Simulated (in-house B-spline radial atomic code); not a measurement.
Whole-atom quantities along the 9-electron series, configuration [He] 2s2 2p5. Breit and QED terms are first order and not part of the total energy; the density at the nucleus is averaged over the nuclear charge. Computed with a B-spline radial code for spherical atoms: Dirac-Hartree-Fock, average of the configuration, finite nuclei.

| ion | Z | E/Z² (Eh) | Σ<r²> (bohr²) | n(0)/Z³ (bohr⁻³) | Lamb diamagnetic shielding (ppm) | repulsion over attraction | Breit energy (eV) | self-energy (eV) | vacuum polarisation (eV) | Dirac less non-relativistic energy (Eh) |
| --- | --- | --- | --- | --- | --- | --- | --- | --- | --- | --- |
| Os67+ | 76 | -1.9255 | 0.039327 | 3.374 | 5787.25 | 0.023172 | 345.34 | 401.64 | -75.788 | -822.9 |
| Ir68+ | 77 | -1.9313 | 0.038086 | 3.5159 | 5895.78 | 0.022829 | 360.51 | 422.24 | -80.867 | -872.21 |
| Pt69+ | 78 | -1.9372 | 0.036896 | 3.6572 | 6005.99 | 0.022494 | 376.17 | 443.72 | -86.246 | -923.9 |
| Au70+ | 79 | ? | ? | ? | ? | ? | ? | ? | ? | ? |
| Hg71+ | 80 | -1.9493 | 0.034653 | 3.9654 | 6231.93 | 0.021845 | 409.03 | 489.52 | -98.017 | -1034.91 |
| Tl72+ | 81 | -1.9554 | 0.033596 | 4.1347 | 6347.81 | 0.021531 | 426.25 | 513.91 | -104.45 | -1094.44 |
| Pb73+ | 82 | ? | ? | ? | ? | ? | ? | ? | ? | ? |
| Bi74+ | 83 | -1.9681 | 0.031601 | 4.4938 | 6585.73 | 0.02092 | 462.37 | 565.88 | -118.53 | -1222.08 |
| Po75+ | 84 | -1.9745 | 0.030658 | 4.6809 | 6707.91 | 0.020623 | 481.28 | 593.54 | -126.21 | -1290.39 |

Task: Fill in the row of Au70+.

Result: E/Z² (Eh): -1.9432; Σ<r²> (bohr²): 0.035752; n(0)/Z³ (bohr⁻³): 3.8097; Lamb diamagnetic shielding (ppm): 6118.04; repulsion over attraction: 0.022166; Breit energy (eV): 392.34; self-energy (eV): 466.14; vacuum polarisation (eV): -91.96; Dirac less non-relativistic energy (Eh): -978.11.

Task: Fill in the row of Pb73+.

Result: E/Z² (Eh): -1.9617; Σ<r²> (bohr²): 0.032579; n(0)/Z³ (bohr⁻³): 4.3085; Lamb diamagnetic shielding (ppm): 6465.7; repulsion over attraction: 0.021222; Breit energy (eV): 444.03; self-energy (eV): 539.35; vacuum polarisation (eV): -111.28; Dirac less non-relativistic energy (Eh): -1156.79.

Task: With what power of Z does the column «Dirac less non-relativistic energy (Eh)» change over this range?

Result: A fit of the logarithm of its size against log Z from Z = 76 to 84 has slope 4.49. An unscreened hydrogenic electron would give 4 at low Z; screening and relativity both raise the apparent power.

Time and hardware: 18 timed runs behind this took 0.02 to 0.69 s of wall time each (median 0.15 s), on one thread (processor not recorded).
